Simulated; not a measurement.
Reactions of `[O]=[W]([F])(=[S])[Cl]`.

Gas-phase electronic energies from the program, PBE0-D4/def2-TZVP geometries. CCSD(T)/CBS is the MP2 limit (def2-TZVPP, def2-QZVPP) plus CCSD(T) − MP2 in def2-TZVPP, frozen cores. This one scheme is used for every species. DFT in def2-TZVPP. B3LYP here is the variant with VWN-RPA as its local correlation; programs differ in this. def2 core potentials past Kr. For Ge, In, Nb, W outer-core shells are correlated without core-valence functions, which leaves a few kJ/mol of doubt a bond. Scalar relativity is left out up to krypton. One conformer a species, not always the lowest.

| reaction | PBE0-D4 (eV) | PBE-D4 (eV) | ωB97M-V (eV) | B3LYP-D4 (eV) | CCSD(T)/CBS(def2) (eV) |
| --- | --- | --- | --- | --- | --- |
| `[O]=[W]([F])(=[S])[Cl]` + `N[SiH2]F` → `[NH2][W](=[O])(=[S])[Cl]` + `F[SiH2]F` | -0.46 | -0.39 | -0.46 | -0.48 | -0.58 |
| `[O]=[W]([F])(=[S])[Cl]` + `F[SiH]1[O][GeH2]1` → `[O]=[W]([F])([F])=[S]` + `Cl[SiH]1[O][GeH2]1` | 0.42 | 0.37 | 0.42 | 0.45 | 0.53 |
| `[O]=[W]([F])(=[S])[Cl]` + `[CH3][Ge]([CH3])([F])[Cl]` → `[CH3][W](=[O])(=[S])[Cl]` + `[CH3][Ge]([F])([F])[Cl]` | 0.56 | 0.62 | 0.55 | 0.57 | 0.49 |
| `[O]=[W]([F])(=[S])[Cl]` + `[OH][InH][Cl]` → `[O]=[W]([OH])([F])=[S]` + `[Cl][InH][Cl]` | -0.70 | -0.61 | -0.72 | -0.68 | -0.61 |
| `[O]=[W]([F])(=[S])[Cl]` + `COC=N` → `C[O][W](=[O])([F])=[S]` + `N=CCl` | 0.58 | 0.54 | 0.55 | 0.52 | 0.56 |
| `[O]=[W]([F])(=[S])[Cl]` + `[OH][Nb]([F])([F])([F])[F]` → `[O]=[W]([OH])(=[S])[Cl]` + `[F][Nb]([F])([F])([F])[F]` | -0.19 | -0.19 | -0.19 | -0.18 | -0.18 |

Largest T1 diagnostic: 0.023, for `[O]=[W]([OH])([F])=[S]`.

Wall times of runs on species here (4 to 11 atoms): PBE-D4/def2-TZVPP single point (19 runs), 0.55 to 4 s each on 2 to 4 threads; CCSD(T)/def2-TZVPP single point (19 runs), 1.7 s to 11 min each on 2 to 4 threads, plus one NVIDIA H100 GPU for one of the runs. They ran on various AMD EPYC, Arm Neoverse and Intel Xeon processors (where recorded). Some hosts and some GPUs were shared with other jobs. The program was a development build.
